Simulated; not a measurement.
`CB(C)C=S` and `C[B](C)[AlH2]` differ in one atom or group.

PBE0-D4/def2-TZVP geometries, multiplicity 1. Each molecule was computed in one conformer, which needn't be the lowest.

```csv
property,`CB(C)C=S`
size of the dipole moment (B3LYP/def2-TZVPP) / D,2.15
HOMO–LUMO gap (ωB97M-V/def2-TZVPP) / eV,8.46
HOMO–LUMO gap (PBE/def2-TZVPP) / eV,1.98
LUMO energy (PBE0/def2-TZVPP) / eV,-2.23
HOMO energy (PBE0/def2-TZVPP) / eV,-6.32
HOMO energy (PBE/def2-TZVPP) / eV,-5.13
```

**Question.** What does the change do to each property? (Best estimate.)

**Answer.** Computed: 
```
                                        property  `C[B](C)[AlH2]`  shift
size of the dipole moment (B3LYP/def2-TZVPP) / D             1.44  -0.71
         HOMO–LUMO gap (ωB97M-V/def2-TZVPP) / eV             8.99   0.53
             HOMO–LUMO gap (PBE/def2-TZVPP) / eV             3.43   1.45
              LUMO energy (PBE0/def2-TZVPP) / eV            -1.41   0.82
              HOMO energy (PBE0/def2-TZVPP) / eV            -6.74  -0.42
               HOMO energy (PBE/def2-TZVPP) / eV            -5.61  -0.48
```

With PBE0 the HOMO falls by 0.42 eV and the LUMO rises by 0.82 eV, so the gap widens by about 1.24 eV. PBE moves the HOMO by -0.48 eV and ωB97M-V by -0.32 eV. Dipoles are sizes alone; their direction can turn.

B3LYP here is the variant with VWN-RPA as its local correlation; programs differ in this.

Positive LUMOs are unbound, so they and the gaps depend on the basis.

Wall-clock times of runs on species here (12 atoms): PBE0-D4/def2-TZVPP single point (2 runs), 3.1 to 4.4 s each on 2 to 4 threads; B97M-V/def2-TZVPP single point, 14 s on 2 threads; PBE0-D4/def2-TZVP relaxation (2 runs), 46 s to 3.9 min each on 2 to 4 threads; PBE0-D4/def2-TZVP vibrational analysis, 3.7 min on 2 threads. The processor was Arm Neoverse V1. The hosts were shared with other jobs. The program was a development build.
